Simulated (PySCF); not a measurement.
Someone meant to run PBE0/6-31G, IEF-PCM(water) (PySCF) on C3H10BeSi, singlet, geometry from GFN2-xTB (such geometries of metal compounds can be far from the true shape).

The PySCF input:
```python
from pyscf import gto, scf, dft, solvent

mol = gto.M(
    atom='''
Be   -0.069604    0.154808    0.457443
C    -0.996785   -0.839429   -0.636792
C    -0.232970   -2.124191   -1.013442
C    -1.274605   -0.051916   -1.933219
H    -1.983571   -1.184922   -0.296957
H    -0.784342   -2.694236   -1.764425
H     0.747823   -1.895466   -1.428819
H    -0.089179   -2.765082   -0.145172
H    -1.893778    0.822401   -1.738635
H    -1.797208   -0.678152   -2.659564
H    -0.349555    0.287701   -2.397930
Si    1.193744    1.435342    1.703436
H     1.268598    1.113162    3.138794
H     0.848002    2.866749    1.755776
H     2.625370    1.507040    1.359776
''',
    basis='6-31g',
    charge=0,
    spin=0,
    verbose=4,
)

mf = dft.RKS(mol)
mf.xc = 'pbe0'
mf = mf.PCM()
mf.with_solvent.method = 'IEF-PCM'
mf.with_solvent.eps = 1.78
mf.kernel()
```

The log (banner, timings and long lists left out):

```
PySCF version 2.14.0

[INPUT] verbose = 4
[INPUT] num. atoms = 15
[INPUT] num. electrons = 46
[INPUT] charge = 0
[INPUT] spin (= nelec alpha-beta = 2S) = 0
[INPUT] symmetry False subgroup None
[INPUT] Mole.unit = angstrom
[INPUT] Symbol           X                Y                Z      unit          X                Y                Z       unit  Magmom
[...]
nuclear repulsion = 176.718141848836
number of shells = 47
number of NR pGTOs = 174
number of NR cGTOs = 69
basis = 6-31g
ecp = {}

******** <class 'pyscf.solvent._attach_solvent.PCMRKS'> ********
method = PCMRKS
initial guess = minao
damping factor = 0
level_shift factor = 0
DIIS = <class 'pyscf.scf.diis.CDIIS'>
diis_start_cycle = 1
diis_space = 8
diis_damp = 0
SCF conv_tol = 1e-09
SCF conv_tol_grad = None
SCF max_cycles = 50
direct_scf = True
direct_scf_tol = 1e-13
XC library pyscf.dft.libxc version 7.1.2
    S. Lehtola, C. Steigemann, M. J. T. Oliveira, and M. A. L. Marques,  SoftwareX 7, 1–5 (2018)
XC functionals = pbe0
    C. Adamo and V. Barone,  J. Chem. Phys. 110, 6158 (1999)
    M. Ernzerhof and G. E. Scuseria,  J. Chem. Phys. 110, 5029 (1999)
radial grids:
    Treutler-Ahlrichs [JCP 102, 346 (1995); DOI:10.1063/1.469408] (M4) radial grids

becke partition: Becke, JCP 88, 2547 (1988); DOI:10.1063/1.454033
pruning grids: <function nwchem_prune>
grids dens level: 3
symmetrized grids: False
atomic radii adjust function: <function treutler_atomic_radii_adjust>
small_rho_cutoff = 0
******** <class 'pyscf.solvent.pcm.PCM'> (In testing) ********

WARN: PCM is an experimental feature. It is still in testing.
Features and APIs may be changed in the future.

lebedev_order = 29 (302 grids per sphere)
eps = 1.78
frozen = False
Set gradient conv threshold to 3.16228e-05
Initial guess from minao.
tot grids = 173336
PCM E_diel = -0.000336647992190554
Solvent Energy = -0.000336647992190554
init E= -424.216585783598
[...]
PCM E_diel = -0.0017131642548951
Solvent Energy = -0.0017131642548951
cycle= 1 E= -424.128288819007  delta_E= 0.0883  |g|= 0.387  |ddm|= 3.16
[...]
PCM E_diel = -0.00177464951168392
Solvent Energy = -0.00177464951168392
cycle= 2 E= -424.114081004097  delta_E= 0.0142  |g|= 0.449  |ddm|= 0.915
[...]
PCM E_diel = -0.00159355810582522
Solvent Energy = -0.00159355810582522
cycle= 3 E= -424.171315816966  delta_E= -0.0572  |g|= 0.0197  |ddm|= 0.502
[...]
PCM E_diel = -0.00164943301518005
Solvent Energy = -0.00164943301518005
cycle= 4 E= -424.171391138684  delta_E= -7.53e-05  |g|= 0.0131  |ddm|= 0.0341
[...]
PCM E_diel = -0.00163831041453848
Solvent Energy = -0.00163831041453848
cycle= 5 E= -424.171436189242  delta_E= -4.51e-05  |g|= 0.00135  |ddm|= 0.0132
[...]
PCM E_diel = -0.00163760985679972
Solvent Energy = -0.00163760985679972
cycle= 6 E= -424.171436771863  delta_E= -5.83e-07  |g|= 0.000206  |ddm|= 0.00237
[...]
PCM E_diel = -0.00163801983690071
Solvent Energy = -0.00163801983690071
cycle= 7 E= -424.171436790542  delta_E= -1.87e-08  |g|= 4.59e-05  |ddm|= 0.000432
[...]
PCM E_diel = -0.00163813930396221
Solvent Energy = -0.00163813930396221
cycle= 8 E= -424.171436791403  delta_E= -8.61e-10  |g|= 6.38e-06  |ddm|= 0.000107
[...]
PCM E_diel = -0.00163809718051207
Solvent Energy = -0.00163809718051207
Extra cycle  E= -424.171436791417  delta_E= -1.4e-11  |g|= 4.66e-06  |ddm|= 2.06e-05
converged SCF energy = -424.171436791417
```

Problem. What went wrong, and how is it mended?

Solution. The optical dielectric constant of water was typed for the static one. The run ends without an error, but with the wrong result: -424.17144 Eh against -424.17536 Eh for the correct input (2.46 kcal/mol). Mend: 78.3553.
```diff
 mf.with_solvent.method = 'IEF-PCM'
-mf.with_solvent.eps = 1.78
+mf.with_solvent.eps = 78.3553
 mf.kernel()
```
